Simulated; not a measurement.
Ideal-gas functions of `[OH][In]([Br])[Br]` at 298.15 K and 1 bar, from a frequency run at PBE0-D4/def2-TZVP.

Molar mass 291.63 g/mol, point group Cs (symmetry number 1), electronic degeneracy 1, moments of inertia 209.069, 726.311, 935.38 u Å². Harmonic wavenumbers (cm⁻¹, unscaled): 62, 104, 107, 236, 286, 313, 621, 847, 3873.

Use S(trans) = R[1.5 ln M + 2.5 ln T − 1.1517]; rotational temperatures θ = 24.2544 K / I; S(rot) = R[ln(√π/σ · √(T³/θAθBθC)) + 1.5]; for each mode x = 1.438777 ν̃/T, S = R[x/(eˣ − 1) − ln(1 − e⁻ˣ)] and H = RT x/(eˣ − 1); 1 cm⁻¹ = 0.0119627 kJ/mol; R = 8.31446 J/(mol·K).

Q: By hand: the entropy, in J/(mol·K).

A: Translation 179.6. Rotation: θ = 0.116, 0.0334, 0.0259 K, giving 126.6. Vibration, mode by mode: 18.38, 14.13, 13.90, 7.67, 6.27, 5.63, 1.74, 0.72, 0.00, in all 68.4. Electronic 0.0. Sum 374.6 J/(mol·K).

Q: By hand: H − E and G − E in kJ/mol, counted from the electronic energy.

A: Zero-point energy ½ × 6449 × 0.0119627 = 38.6; thermal vibration 10.0; translation, rotation and pV give 4 RT = 9.9. H − E = 58.5 kJ/mol, and G − E = 58.5 − 298.15 × 374.6/1000 = -53.2 kJ/mol.

Vibration gives 18 % of the entropy, 46.4 J/(mol·K) of it from the modes under 150 cm⁻¹: soft modes count most, and the harmonic formula is weakest for them. The sum counts one conformer and one mirror image; others add a mixing term.

Wall-clock times of runs on this molecule (5 atoms): PBE0-D4/def2-TZVP relaxation, 31 s; PBE0-D4/def2-TZVP vibrational analysis, 1.7 min. They ran on 4 threads of Arm Neoverse V1. The hosts were shared with other jobs. The program was a development build.
